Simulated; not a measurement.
Correlation energies from several functionals, in hartree. Species: La45+ [Ne] 3s2; Ge3+ [Ar] 3d10 4s1. All-electron calculation, non-relativistic Kohn-Sham, r2SCAN, spin-polarised, spherical densities, point nucleus; meta-GGA in the generalised Kohn-Sham scheme. Program: a radial shooting solver on a logarithmic mesh with Libxc functionals. Every spin shell is full or empty, so the densities are truly spherical. Functionals are evaluated on that one density, not self-consistently.

\begin{tabular}{lrr}
functional & La45+ & Ge3+ \\ \hline
PW92 & -1.5391 & -2.7121 \\
VWN5 & -1.5440 & -2.7252 \\
PZ & -1.5444 & -2.7076 \\
Wigner & -0.66737 & -1.5359 \\
PBE & -0.50706 & -1.4277 \\
PBEsol & -0.61397 & -1.6326 \\
PW91 & -0.63110 & -1.5537 \\
TPSS & -0.51232 & -1.4294 \\
SCAN & -0.52948 & -1.4307 \\
r2SCAN & -0.53510 & -1.4393 \\
B95 & -0.84463 & -1.7260 \\
\end{tabular}

Run times: of two timed runs behind this, the shorter took 0.11 s of wall time and the longer 0.17 s, on one thread (processor not recorded).
